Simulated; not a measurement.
Reactions of CH₃ClS₂W (`[CH3][W](=[S])(=[S])[Cl]`).

Computed with an electronic-structure code on PBE0-D4/def2-TZVP structures; ΔE is electronic, products minus reactants. CCSD(T)/CBS adds triple-zeta CCSD(T) − MP2 to the extrapolated MP2 energy (def2 sets, frozen cores). This one scheme is used for every species. DFT in def2-TZVPP. def2 core potentials past Kr. For W outer-core shells are correlated without core-valence functions, which leaves a few kJ/mol of doubt a bond. Each species was taken in one conformer, which may not be the lowest.

```csv
reaction,revPBE-D4 (kcal/mol)
`[CH3][W](=[S])(=[S])[Cl]` + NH₃ → `[NH2][W](=[S])(=[S])[Cl]` + CH₄,-23.9
`[CH3][W](=[S])(=[S])[Cl]` + `CNC` → `C[N](C)[W]([CH3])(=[S])=[S]` + HCl,4.1
`[CH3][W](=[S])(=[S])[Cl]` + NH₃ → `[CH3][W]([NH2])(=[S])=[S]` + HCl,10.3
`[CH3][W](=[S])(=[S])[Cl]` + `C=C[Si](O)(Cl)Cl` → `[CH3][W]([OH])(=[S])=[S]` + `C=C[Si](Cl)(Cl)Cl`,6.8
`[CH3][W](=[S])(=[S])[Cl]` + `C[Si]N(C)C` → `C[N](C)[W]([CH3])(=[S])=[S]` + `C[Si]Cl`,1.8
`[CH3][W](=[S])(=[S])[Cl]` + HCl → `[S]=[W](=[S])([Cl])[Cl]` + CH₄,-32.9
`[CH3][W](=[S])(=[S])[Cl]` + H–F → `[F][W](=[S])(=[S])[Cl]` + CH₄,-31.3
`[CH3][W](=[S])(=[S])[Cl]` + H–F → `[CH3][W]([F])(=[S])=[S]` + HCl,0.8
`[CH3][W](=[S])(=[S])[Cl]` + H₂O → `[OH][W](=[S])(=[S])[Cl]` + CH₄,-27.4
`[CH3][W](=[S])(=[S])[Cl]` + H₂O → `[CH3][W]([OH])(=[S])=[S]` + HCl,5.8
```

(1) Give the CCSD(T)/CBS values in the same order. (Best estimate.)

Largest T1 diagnostic: 0.022, for `[CH3][W]([F])(=[S])=[S]`.

## Answers

(1) The program gave: -22.6, 3.2, 10.1, 9.5, 0.4, -31.3, -26.9, 3.5, -24.4, 7.0 kcal/mol.

Wall-clock times of runs on species here (2 to 16 atoms): revPBE-D4/def2-TZVPP single point (19 runs), 0.15 to 10 s each on 2 to 4 threads, plus one NVIDIA H100 GPU for 2 of the runs; CCSD(T)/def2-TZVPP single point (19 runs), 0.25 s to 6.1 min each on 2 to 4 threads, plus one NVIDIA H100 GPU for 2 of the runs. They ran on various AMD EPYC, Arm Neoverse and Intel Xeon processors (where recorded). Some hosts and some GPUs were shared, and the program was a development build.
